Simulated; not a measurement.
Results of a calculation; reference values are marked as such.
All-electron atom: Pt4+ in [Kr] 4d10 4f14 5s2 5p5.5 5d6 6p0.5 (fractional occupations, a model configuration).

Level of theory: Dirac Kohn-Sham, Wu-Cohen GGA, spin-unpolarised, spherical densities, point nucleus; open shells fill j = l - 1/2 first (a radial shooting solver on a logarithmic mesh with Libxc functionals).

Energy parts (eV):
| part | energy |
|---|---|
| total | -501790.03 |
| kinetic | 574354.09 |
| electron-nucleus | -1257993.62 |
| Hartree | 191483.72 |
| exchange-correlation | -9634.22 |

Orbitals (lengths in bohr, moments of r in powers of bohr):
orbital  occ.  eigenvalue (eV)   <1/r>      <r^2>  small-component weight
1s1/2       2        -78363.70   94.02  0.0004060                8.75e-02
2s1/2       2        -13801.15   23.05   0.006143                2.00e-02
2p1/2       2        -13229.69   23.00   0.004356                2.01e-02
2p3/2       4        -11500.29   18.86   0.005546                1.79e-02
3s1/2       2        -3283.576   8.461    0.03994                6.66e-03
3p1/2       2        -3027.195   8.373    0.03647                6.61e-03
3p3/2       4        -2647.038   7.295    0.04292                5.98e-03
3d3/2       4        -2220.242   7.192    0.03299                5.86e-03
3d5/2       6        -2138.315   6.945    0.03474                5.69e-03
4s1/2       2        -748.6648   3.575     0.1945                2.25e-03
4p1/2       2        -639.9220   3.465     0.1989                2.15e-03
4p3/2       4        -549.3214   3.090     0.2321                1.91e-03
4d3/2       4        -371.2659   2.885     0.2466                1.71e-03
4d5/2       6        -354.4190   2.798     0.2585                1.65e-03
5s1/2       2        -155.5243   1.448     0.9985                5.64e-04
4f5/2       6        -126.8870   2.411     0.3173                1.27e-03
4f7/2       8        -123.4211   2.377     0.3264                1.24e-03
5p1/2       2        -120.3266   1.328      1.165                4.85e-04
5p3/2     3.5        -104.6650   1.197      1.377                4.17e-04
5d3/2       4         -56.1832  0.9336      2.211                2.63e-04
5d5/2       2         -54.3294  0.9065      2.328                2.50e-04
6s1/2       0         -44.6575  0.5951      5.283                1.24e-04
6p1/2     0.5         -35.6510  0.5229      6.783                9.92e-05
6p3/2       0         -32.9851  0.4846      7.797                8.86e-05
6d3/2       0         -21.5145  0.3676      13.71                5.65e-05
6d5/2       0         -21.1845  0.3619      14.15                5.53e-05
5f5/2       0         -18.9642  0.4116      10.30                5.29e-05
5f7/2       0         -18.8980  0.4087      10.42                5.24e-05

The highest occupied level is 6p1/2 at -35.651 eV. The configuration is held as typed, so some empty levels lie below it. The density falls to 0.001 e/bohr^3 at r = 3.42 bohr. Summed over all electrons, <r^2> = 35.51 bohr^2, which gives a Langevin (diamagnetic) susceptibility term of -28.1 x 10^-6 cm^3/mol.

Time and hardware: the calculation behind this took 0.23 s of wall time on one thread (processor not recorded).
